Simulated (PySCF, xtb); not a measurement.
In(H)2(Me)(HOMe) (C2H9InO), SMILES CO.[InH2][CH3] (of its parts, which are bonded in the computed structure), neutral, multiplicity 1.

xtb with GFN2-xTB at its own geometry gives an orbital gap of 5.33 eV and a dipole moment of 3.52 D.

Geometry optimised at PBE0-D3(BJ)/def2-SVP. The structure was generated by enumeration; whether it is a known compound was not checked. The def2 effective core potentials stand for the cores of In; spin–orbit coupling is left out.

Problem. What does CAM-B3LYP/def2-TZVP (PySCF) give? (Estimate from the structure and the level; the computed values follow.)

Solution. gap 8.60 eV (levels -8.28 and 0.33 eV), dipole 3.67 D.
